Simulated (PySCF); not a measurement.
Match each property card to its molecule.

Structures:
1. `Fc1cn[se]c1`
2. `C[SiH2]OC1CC1`
3. `Fc1coc([SiH2]O[SiH3])c1`

Card P (geometry PBE0-D3(BJ)/def2-SVP):
* Rotational constants A, B, C: 2.302, 0.597, 0.537 GHz
* Static isotropic polarisability (B3LYP/def2-SVPD): 103.6 au
* Point group: C1
* Strongest line among the 6 lowest singlet transitions (TDDFT B3LYP/def2-SVPD): S1 at 5.37 eV (231 nm, f = 0.218)
* Lowest singlet excitation (TDDFT B3LYP/def2-SVPD): 5.37 eV (231 nm, f = 0.218)

Card Q (geometry PBE0-D3(BJ)/def2-SVP):
* Rotational constants A, B, C: 8.551, 1.379, 1.304 GHz
* Static isotropic polarisability (B3LYP/def2-SVPD): 77.9 au
* Strongest line among the 6 lowest singlet transitions (TDDFT B3LYP/def2-SVPD): S4 at 7.39 eV (168 nm, f = 0.031)
* Dipole moment (B3LYP/def2-SVPD): 0.37 D
* HOMO energy (B3LYP/def2-SVPD): -7.29 eV

Card R (geometry PBE0-D3(BJ)/def2-SVP):
- Rotational constants A, B, C: 6.776, 1.717, 1.370 GHz
- Dipole moment (PBE0-D3(BJ)/def2-SVP): 1.58 D
- Point group: Cs

All species are isolated and taken at one optimised geometry, non-relativistic unless stated; the electronic structure was computed with PySCF and density fitting.

Q: Which card belongs to which structure?

A: P = 3, Q = 2, R = 1. What ties each card to its structure:
- 1 (card R), C3H2FNSe, monoisotopic mass 150.9 u, 6 heavy atoms: point group Cs; an asymmetric top with C = 1.370 GHz, the highest such constant on the cards; dipole 1.58 D.
- 2 (card Q), C4H10OSi, monoisotopic mass 102.1 u, 6 heavy atoms: an asymmetric top with C = 1.304 GHz; polarisability 77.9 au for 56 electrons; dipole 0.37 D.
- 3 (card P), C4H7FO2Si2, monoisotopic mass 162.0 u, 9 heavy atoms: an asymmetric top with C = 0.537 GHz, the lowest such constant on the cards; polarisability 103.6 au for 84 electrons.

Wall-clock times: TDDFT B3LYP/def2-SVPD (2 runs, 16 atoms), 71 s to 2.7 min each; PBE0-D3(BJ)/def2-SVP geometry optimisation (3 runs, 8 to 16 atoms), 35 s to 9 min each. They ran on one thread of Arm Neoverse V1 (where recorded). The times give a sense of scale, and aren't a controlled comparison. Some hosts were shared, so the times are rough.
